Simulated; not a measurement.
Start from `BN(C)CN` and change one atom or group to get `BN(C)[SiH2]Cl`.

PBE0-D4/def2-TZVP geometries, multiplicity 1. Each molecule was computed in one conformer, which needn't be the lowest.

```json
{"property": "HOMO–LUMO gap (B3LYP/def2-TZVPP) / eV", "`BN(C)CN`": "7.02"}
{"property": "LUMO energy (ωB97M-V/def2-TZVPP) / eV", "`BN(C)CN`": "1.78"}
{"property": "LUMO energy (PBE/def2-TZVPP) / eV", "`BN(C)CN`": "-0.82"}
{"property": "LUMO energy (B3LYP/def2-TZVPP) / eV", "`BN(C)CN`": "-0.16"}
{"property": "LUMO energy (PBE0/def2-TZVPP) / eV", "`BN(C)CN`": "0.08"}
{"property": "HOMO–LUMO gap (PBE0/def2-TZVPP) / eV", "`BN(C)CN`": "7.52"}
```

Q: What does the change do to each property? (Estimate.)

A: The calculation gave: 
```
                             property  `BN(C)[SiH2]Cl`  shift
HOMO–LUMO gap (B3LYP/def2-TZVPP) / eV             7.55   0.53
LUMO energy (ωB97M-V/def2-TZVPP) / eV             1.43  -0.35
    LUMO energy (PBE/def2-TZVPP) / eV            -1.35  -0.53
  LUMO energy (B3LYP/def2-TZVPP) / eV            -0.61  -0.45
   LUMO energy (PBE0/def2-TZVPP) / eV            -0.39  -0.47
 HOMO–LUMO gap (PBE0/def2-TZVPP) / eV             8.01   0.49
```

With PBE0 the HOMO falls by 0.96 eV and the LUMO falls by 0.47 eV, so the gap widens by about 0.49 eV. PBE moves the HOMO by -1.20 eV and ωB97M-V by -0.87 eV.

B3LYP here is the variant with VWN-RPA as its local correlation; programs differ in this.

Positive LUMOs are unbound, so they and the gaps depend on the basis.

Wall times of runs on species here (12 to 14 atoms): PBE0-D4/def2-TZVPP single point (2 runs), 1.2 to 3.6 s each; wB97M-V/def2-TZVPP single point (2 runs), 4 to 12 s each; B97M-V/def2-TZVPP single point, 8.5 s; PBE0-D4/def2-TZVP relaxation (2 runs), 10 to 40 s each; PBE0-D4/def2-TZVP vibrational analysis, 3.1 min. They ran on 4 threads of AMD EPYC 9R45 or Intel Xeon Platinum 8259CL. The hosts were shared, and the program was a development build.
